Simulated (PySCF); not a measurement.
Molecule: SMILES [H]/N=C1\CCC1(F)F, C4H5F2N.

Cartesian coordinates in Å; atom numbers follow the order of the lines, from 1:
```xyz
12

N     1.5679    1.1185   -0.9827
C     0.6858    0.4453   -0.4229
C     0.4222   -0.9920   -0.0147
C    -0.9397   -0.5609    0.5643
C    -0.6579    0.8910    0.1444
F    -0.5978    1.7837    1.1625
F    -1.5306    1.4109   -0.7530
H     2.3970    0.6126   -1.2869
H     1.1344   -1.3762    0.7139
H     0.3705   -1.6814   -0.8560
H    -1.8093   -0.9794    0.0644
H    -1.0413   -0.6727    1.6407
```

Frames of a GFN2-xTB Langevin trajectory at 600 K; GIAO PBE0/pcSseg-1 shieldings in PySCF 2.14, gas phase, non-relativistic; equivalent atoms averaged within each frame.

δ = σ(ref) − σ, references computed at the same level: ¹⁵N (267.73 ppm) against NH3; TMS for ¹³C (186.93 ppm), ¹H (31.72 ppm); CFCl3 for ¹⁹F (170.95 ppm). The references are static minima.

Question: How do the shifts (ppm) fluctuate along the trajectory?

Answer: 
```tsv
time (fs)	N1	C2	C5	C4	C3	F6/F7	H8	H11/H12	H9/H10
optimised geometry	372.1	182.1	129.3	33.1	31.4	-116.8	11.97	2.59	2.52
250	357.8	175.1	118.3	36.8	34.1	-132.0	11.91	3.60	2.87
425	409.1	196.2	130.7	40.0	27.6	-106.3	12.61	2.68	1.54
625	378.4	179.8	128.5	40.9	36.9	-97.0	10.76	3.57	2.75
800	370.6	185.1	120.9	23.8	34.5	-125.3	12.94	1.91	2.53
1000	346.1	185.6	136.5	36.2	40.7	-109.7	12.25	3.31	2.75
mean of frames	372.4	184.3	127.0	35.5	34.7	-114.1	12.10	3.01	2.49
standard deviation	23.9	7.9	7.4	6.9	4.8	14.3	0.84	0.72	0.55
```

5 frames give an uncertainty of the mean of about the standard deviation over 2.2 at best, since frames this close in time may not be independent; classical motion lacks zero-point vibration, and the reference would need the same averaging.

Timing: 6 timed runs behind this (PBE0/pcSseg-1 NMR shielding; inputs of 12 atoms) needed 11 to 18 s of wall time each (median 12 s), on one thread of Arm Neoverse V1 or Intel Xeon Platinum 8581C. The hosts were shared with other jobs, which can slow a run.
